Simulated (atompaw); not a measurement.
## PBE PAW (atompaw) dataset for oxygen (O), scalar-relativistic all-electron reference.

- Element: O
- Generator: atompaw 4.2.0.5
- Type: PAW
- Functional: PBE
- Relativity: scalar-relativistic
- Frozen core: [He]
- Valence charge: 6
- Reference configuration: 2s2 2p2 (charge +2)
- Partial waves: 2s (bound): rc 0.80 bohr; 2s channel at 0.35 Ry: rc 0.80 bohr; 2p (bound): rc 1.00 bohr; 2p channel at -0.1 Ry: rc 1.00 bohr; 3d channel at 0.25 Ry: rc 1.00 bohr; 3d channel at 2.75 Ry: rc 1.00 bohr
- Local potential: bessel scheme, radius 0.90 bohr
- Core correction: smooth core density matched at 0.95 bohr
- Augmentation charge: sinc compensation charge, radius 0.90 bohr; PAW radius 1.00 bohr; waves and projectors: custom rrkj gramschmidtortho

Results:

* Cutoffs needed: 70 Ry and 110 Ry (the cutoffs (Ry, on a coarse ladder) from which the occupation-weighted sum of valence levels, in a spherical-Bessel basis at the reference potential, stays within 10 and 1 mRy of its value at 400 Ry)
* Ghost test: no extra level below or beside the all-electron valence levels (s, p, d, f tested) (spherical-Bessel basis up to 400 Ry, 20 bohr box)
* Lowest eigenvalue of the overlap operator: 0.51 (s channel)
* Overlap eigenvalues printed by atompaw (projector basis): 0.254, 0.554, 1.19, 2.61, 5.23, 48.8
* Share of each valence orbital outside the PAW sphere: 2s 46 %, 2p 42 %

Generation and tests took about 0.53 s on one core of a shared server CPU.
